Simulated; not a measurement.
A set of 12 reactions (group exchange), with CCSD(T)/CBS values in kJ/mol:

| reaction | ΔE |
| --- | --- |
| `CBF` + `BC#C` → `C#CBBC` + H–F | 154.9 |
| `[CH3][GeH]([NH2])[F]` + `CSC(C)C` → `C[S][GeH]([NH2])[F]` + `CC(C)C` | -48.0 |
| `N#[C][GaH][Cl]` + `[Cl][GaH][Cl]` → `N#[C][Ga]([Cl])[Cl]` + `[Cl][GaH2]` | 16.4 |
| `Cl[SiH2][CH2][GaH2]` + `[SnH4]` → `[GaH2][SnH3]` + `C[SiH2]Cl` | -41.8 |
| `CCSC(C)C` + `BCB` → `BC(B)C` + `CCSCC` | 12.5 |
| `[OH][Ge]([Cl])([Cl])[Cl]` + `CNC(C)C` → `CC(C)[NH][Ge]([Cl])([Cl])[Cl]` + CH₃OH | 29.2 |
| `[CH3][Ge]([F])([F])[SiH3]` + `FC[SiH2][SiH3]` → `FC[SiH]([SiH3])[SiH3]` + `[CH3][GeH]([F])[F]` | 7.0 |
| `O/C=N/[SiH2]Cl` + `CS[SiH](Cl)Cl` → `Cl[SiH2]S[SiH](Cl)Cl` + `C/N=C/O` | 18.1 |
| `O=CS[SiH3]` + `C[Si](O)([SiH3])S` → `O[Si]([SiH3])([SiH3])S` + `CSC=O` | 102.9 |
| `C[SiH2]C1=C(F)C1` + `BC(O)OC` → `BC(O)[SiH2]C` + `COC1=C(F)C1` | 65.6 |
| `[NH2][Y]([OH])[OH]` + `FC(F)(Cl)Br` → `[NH2][Y]([OH])[F]` + `OC(F)(Cl)Br` | -71.0 |
| `OC(O)[O][GeH3]` + CH₃NH₂ → `N[CH2][GeH3]` + `OC(O)O` | 48.0 |

Gas-phase electronic energies from the program, PBE0-D4/def2-TZVP geometries. CBS: MP2 limit from def2 TZ/QZ plus the TZ coupled-cluster correction, frozen cores. This one scheme is used for every species. Double bonds are as drawn, so ΔE can hold a change between cis and trans. DFT in def2-TZVPP. B3LYP here is the variant with VWN-RPA as its local correlation; programs differ in this. def2 core potentials past Kr. For Br, Ga, Ge, Sn, Y outer-core shells are correlated without core-valence functions, which leaves a few kJ/mol of doubt a bond. Scalar relativity is left out up to krypton. Each species was taken in one conformer, which may not be the lowest. Close contacts that the SMILES don't draw, and that count in the energies: Ga···Cl 2.78 Å in `Cl[SiH2][CH2][GaH2]`; O···B 1.65 Å in `BC(O)OC`.

Question: Give the mean, mean absolute and largest difference (level minus CCSD(T)/CBS, kJ/mol) for: r2SCAN-D4, PBE0-D4, ωB97X-V, ωB97M-V, PBE, PBE0, B3LYP, HF/def2-TZVPP, MP2/def2-TZVPP, CCSD/def2-TZVPP, HF/def2-QZVPP, MP2/def2-QZVPP, SCS-MP2/def2-QZVPP, MP2/CBS(def2). (Best estimate.)

Answer: Computed: 
```json
{"level": "r2SCAN-D4", "mean": "-0.1", "mean absolute": "2.4", "largest": "5.9"}
{"level": "PBE0-D4", "mean": "-4.2", "mean absolute": "4.4", "largest": "-11.0"}
{"level": "ωB97X-V", "mean": "0.3", "mean absolute": "2.4", "largest": "6.0"}
{"level": "ωB97M-V", "mean": "1.8", "mean absolute": "2.7", "largest": "8.7"}
{"level": "PBE", "mean": "-3.9", "mean absolute": "5.3", "largest": "-17.8"}
{"level": "PBE0", "mean": "-3.3", "mean absolute": "4.4", "largest": "-10.8"}
{"level": "B3LYP", "mean": "0.1", "mean absolute": "6.0", "largest": "-15.2"}
{"level": "HF/def2-TZVPP", "mean": "2.6", "mean absolute": "9.8", "largest": "28.5"}
{"level": "MP2/def2-TZVPP", "mean": "3.0", "mean absolute": "3.6", "largest": "8.2"}
{"level": "CCSD/def2-TZVPP", "mean": "1.3", "mean absolute": "2.4", "largest": "7.0"}
{"level": "HF/def2-QZVPP", "mean": "2.6", "mean absolute": "9.9", "largest": "28.5"}
{"level": "MP2/def2-QZVPP", "mean": "2.2", "mean absolute": "2.5", "largest": "8.1"}
{"level": "SCS-MP2/def2-QZVPP", "mean": "2.5", "mean absolute": "2.7", "largest": "8.5"}
{"level": "MP2/CBS(def2)", "mean": "1.5", "mean absolute": "1.8", "largest": "8.1"}
```

The largest T1 diagnostic in the set is 0.017, for `O=CS[SiH3]` (customary mark 0.02).

CCSD(T)/CBS is a level of theory with its own doubt, and the functionals carry their triple-zeta basis error, so these figures describe this set and don't rank the functionals.

Wall times of runs on species here (2 to 18 atoms): PBE0-D4/def2-TZVPP single point (48 runs), 0.15 to 10 s each on 2 to 5 threads, plus one NVIDIA H100 GPU for 4 of the runs; B97M-V/def2-TZVPP single point (36 runs), 0.45 to 22 s each on 2 to 5 threads, plus one NVIDIA H100 GPU for 2 of the runs; CCSD(T)/def2-QZVPP single point (7 runs), 0.75 to 87 s each on 2 to 4 threads, plus one NVIDIA H100 GPU for 4 of the runs; wB97M-V/def2-TZVPP single point (48 runs), 0.55 to 32 s each on 2 to 5 threads, plus one NVIDIA H100 GPU for 4 of the runs; PBE0-D4/def2-TZVP relaxation (48 runs), 0.76 s to 2 min each on 2 to 5 threads, plus one NVIDIA H100 GPU for 6 of the runs; PBE0-D4/def2-TZVP vibrational analysis (34 runs), 1.2 s to 8.4 min each on 2 to 5 threads, plus one NVIDIA H100 GPU for one of the runs. They ran on various AMD EPYC, Arm Neoverse and Intel Xeon processors (where recorded). Some hosts and some GPUs were shared, so the times are rough. The program was a development build.
